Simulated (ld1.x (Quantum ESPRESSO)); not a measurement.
**Fr (Z = 87) ultrasoft: all-electron and pseudo phase curves**

francium, ultrasoft, made with ld1.x (Quantum ESPRESSO) 7.5 (LDA (PZ), fully relativistic). Core [Rn], reference 6d1 7s0 7p0. Waves: 7s (bound, empty): rcut 3.70, rcutus 4.15 bohr; 7s channel at 1.6 Ry: rcut 3.70, rcutus 4.15 bohr; 7p (bound, empty): rcut 3.10, rcutus 3.90 bohr; 7p channel at 4.1 Ry: rcut 3.10, rcutus 3.90 bohr; 6d (bound): rcut 3.55, rcutus 4.35 bohr; 6d channel at 3.65 Ry: rcut 3.55, rcutus 4.35 bohr; 5f channel at 0.05 Ry: rcut 3.45, rcutus 4.40 bohr; 5f channel at 1 Ry: rcut 3.45, rcutus 4.40 bohr. Local part: all-electron potential smoothed inside 3.40 bohr (lloc = -1). Core correction: Bessel-smoothed model core inside 2.50 bohr. Augmentation charge: PSQ, inside the norm-conserving radii.

Open shells are filled in proportion to 2j + 1 (rel_dist='average').

The phase is arctan(r·u′/u) with u = r·R(r), unwrapped; energies in Ry, scanned from -2 to 5 Ry. A pole is an energy at which the radial function vanishes at the test radius. The pseudo phase is shifted by a multiple of π to meet the all-electron one at the reference energy, and phase errors are pseudo minus all-electron; the curves can meet again beyond the range given. Levels narrower than the energy grid can be missing from the lists of poles.

Problem. For each channel, where are the poles, and over which energies does the pseudopotential scatter like the atom?

Solution.

```tsv
channel	radius (bohr)	reference energy (Ry)	poles, all-electron	poles, pseudo	unbroken range about the reference energy with phases within 0.05 rad	phase error 1 Ry above the reference energy (rad)
s	4.72	-0.19	0.50, 3.40	0.09, 0.41, 1.97, 4.42	below 0.0	-3.164
p1/2	4.72	-0.08	-1.18, 1.01, 4.05	0.56, 1.95, 4.05	-1.1 to 0.1	-0.771
p3/2	4.72	-0.07	-0.81, 1.30, 4.50	0.12, 2.35, 4.55	-0.5 to 0.0	-2.697
d3/2	4.72	-0.05	0.31, 2.44	0.31, 2.43	the whole range	-0.007
d5/2	4.72	-0.05	0.35, 2.52	0.35, 2.50	below 1.0	-0.026
f5/2	4.72	0.05	0.62, 1.93, 4.50	0.63, 2.03, 3.71	below 0.3	+0.006
f7/2	4.72	0.05	0.63, 1.95, 4.54	0.65, 2.10, 3.67	below 0.3	+0.006
```

The ghost test of this file was not conclusive. Its overlap operator is not positive definite in a basis up to 400 Ry (lowest eigenvalue s -0.29, p3/2 -26.55), so the file is unfit for use: the generalised eigenproblem breaks down once the basis is large enough, and its test numbers describe a broken file.

Phases in the s channel:

```tsv
E (Ry)	all-electron	pseudo
-2.00	1.411	1.405
-1.76	1.393	1.391
-1.52	1.374	1.373
-1.28	1.348	1.349
-1.04	1.310	1.312
-0.80	1.246	1.249
-0.56	1.109	1.114
-0.32	0.619	0.626
-0.08	-0.914	-0.897
0.16	-1.390	-4.637
0.40	-1.534	-4.708
0.64	-1.613	-4.779
0.88	-1.677	-4.840
1.12	-1.751	-4.912
1.36	-1.872	-5.028
1.60	-2.193	-5.335
1.84	-3.506	-7.121
2.08	-4.310	-8.481
2.32	-4.506	-10.383
2.56	-4.591	-10.702
2.80	-4.640	-10.811
3.04	-4.674	-10.869
3.28	-4.700	-10.906
3.52	-4.724	-10.933
3.76	-4.746	-10.953
4.00	-4.769	-10.970
4.24	-4.797	-10.985
4.48	-4.833	-10.999
4.72	-4.891	-11.012
4.96	-5.007	-11.025
```

The run behind this took 3 s of wall time on one thread (processor not recorded).
